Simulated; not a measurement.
Reaction (redistribution): `CS[SiH2][SiH3]` + `C[O][Zn][NH2]` → `CS[SiH2][SiH2]N` + `C[O][ZnH]`

Calculated with an electronic-structure code (gas phase, PBE0-D4/def2-TZVP geometries, no zero-point term in ΔE). CCSD(T)/CBS is the MP2 limit (def2-TZVPP, def2-QZVPP) plus CCSD(T) − MP2 in def2-TZVPP, frozen cores. DFT in def2-TZVPP. B3LYP here is the variant with VWN-RPA as its local correlation; programs differ in this. Scalar relativity is left out up to krypton. One conformer a species, not always the lowest.

```
             level  ΔE (kJ/mol)
          B3LYP-D4        -40.8
    MP2/def2-TZVPP        -30.6
CCSD(T)/def2-TZVPP        -31.3
      HF/CBS(def2)        -36.7
```

(1) What does CCSD(T)/CBS give? (Best estimate.)

Largest T1 diagnostic among the species: 0.017.

Results:

(1) The calculation gave: -31.1 kJ/mol. The listed levels differ from it by -9.7, 0.5, -0.2, -5.6 kJ/mol.

The D4 term adds −9.6 kJ/mol with B3LYP and −5.5 kJ/mol with PBE0; it sums over pairs of atoms, weighted by their polarisabilities, and B3LYP, whose exchange is more repulsive, gets the larger term. From PBE to PBE0 (25 % exact exchange), in def2-TZVPP and without D4, ΔE moves by −4.7 kJ/mol.

CCSD(T)/CBS has its own doubt, a few kJ/mol, so smaller differences from it don't rank the levels.

Wall times of runs on species here: CCSD(T)/def2-TZVPP single point (2 runs), 9 s to 2.2 min each. They ran on 2 to 4 threads of AMD EPYC 7R13 or Arm Neoverse V1, plus one NVIDIA H100 GPU for one of the runs. Shared hosts and GPUs; development build.
